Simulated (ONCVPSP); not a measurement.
## Transferability test, ONCV potential for Pu (Z = 94)

* Element: plutonium
* Generator: ONCVPSP 4.0.1
* Type: optimised norm-conserving Vanderbilt (ONCV)
* Functional: PBE
* Relativity: scalar-relativistic
* Frozen core: [Xe] 4f14 5d10
* Valence charge: 16
* Reference configuration: 5f5.5 6s2 6p6 6d0.5 7s2
* Partial waves: 6s+7s: rc 2.60 bohr, ncon 4, nbas 9, qcut 3.6 1/bohr, 2 projectors; 6p: rc 1.90 bohr, ncon 4, nbas 7, qcut 5 1/bohr, 2 projectors, debl 0.6 Ha; 6d: rc 3.55 bohr, ncon 4, nbas 9, qcut 5.1 1/bohr, 3 projectors, debl 0.3 Ha; 5f: rc 1.75 bohr, ncon 3, nbas 8, qcut 9.7 1/bohr, 1 projector
* Local potential: polynomial inside 1.50 bohr (lpopt 5, dvloc0 0 Ha)
* Core correction: Teter function, fcfact 2, rcfact 1.4

In the p channel the program set the typed energies aside and used -0.865, 0.250 Ha.

Energies are relative to the spin-unpolarised reference configuration 5f5.5 6s2 6p6 6d0.5 7s2; without spin polarisation the order of configurations can differ from experiment.

| valence configuration | charge | ΔE all-electron (eV) | error AE − PS (meV) |
| --- | --- | --- | --- |
| 5f6 6s2 6p6 6d0 7s2 | 0 | -0.624 | -28 |
| 5f6 6s2 6p6 6d0 7s1 | +1 | 5.705 | -18 |
| 5f6 6s2 6p6 6d0 7s0 | +2 | 17.425 | -13 |
| 5f6 6s2 6p6 6d0 7s0 7p2 | 0 | 5.602 | -9.4 |

Note: ghosts flagged at negative energy: s at -8.9 eV; GHOST(+) flagged for p at 124.3 eV. A true bound ghost makes a file unfit for plane-wave use.

The ONCVPSP run behind this took 9.2 s on one thread (processor not recorded).
